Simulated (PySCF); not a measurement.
In(H)(Cl)2(HOMe) (CH5Cl2InO), SMILES CO.[Cl][InH][Cl] (of its parts, which are bonded in the computed structure), neutral, multiplicity 1.

Geometry optimised at PBE0-D3(BJ)/def2-SVP. The def2 effective core potentials stand for the cores of In; spin–orbit coupling is left out.

Level of theory: PySCF with TDDFT-M06-2X/def2-SVPD.

Vertical excitations. Gas-phase values at a fixed geometry.

```
state  energy (eV)  λ (nm)      f                                                                   main pairs
-----  -----------  ------  -----  ---------------------------------------------------------------------------
S1            6.48     191  0.039                                             HOMO−1→LUMO 60 %, HOMO→LUMO 22 %
S2            6.59     188  0.091                                             HOMO→LUMO 60 %, HOMO−1→LUMO 23 %
S3            6.64     187  0.012                                                             HOMO−2→LUMO 83 %
S4            6.89     180  0.039                                                             HOMO−3→LUMO 83 %
S5            7.14     174  0.034                                           HOMO→LUMO+1 66 %, HOMO→LUMO+2 12 %
S6            7.35     169  0.013                                                           HOMO−1→LUMO+1 75 %
S7            7.48     166  0.015                                         HOMO−2→LUMO+1 57 %, HOMO−5→LUMO 13 %
S8            7.73     160  0.092                       HOMO−3→LUMO+1 32 %, HOMO−4→LUMO 26 %, HOMO−5→LUMO 10 %
S9            7.90     157  0.125     HOMO−5→LUMO 27 %, HOMO→LUMO+3 15 %, HOMO−4→LUMO 14 %, HOMO−3→LUMO+1 10 %
S10           7.92     157  0.062  HOMO−5→LUMO 26 %, HOMO−1→LUMO+3 21 %, HOMO−3→LUMO+1 17 %, HOMO−4→LUMO+1 9 %
T1            5.84     212      0                                                               HOMO→LUMO 73 %
T2            6.15     202      0                                                             HOMO−1→LUMO 79 %
T3            6.34     195      0                                                             HOMO−2→LUMO 79 %
T4            6.58     189      0                                                             HOMO−3→LUMO 74 %
```
Triplets are in the Tamm–Dancoff approximation, which puts them higher than full response would, so one can lie above its singlet here.
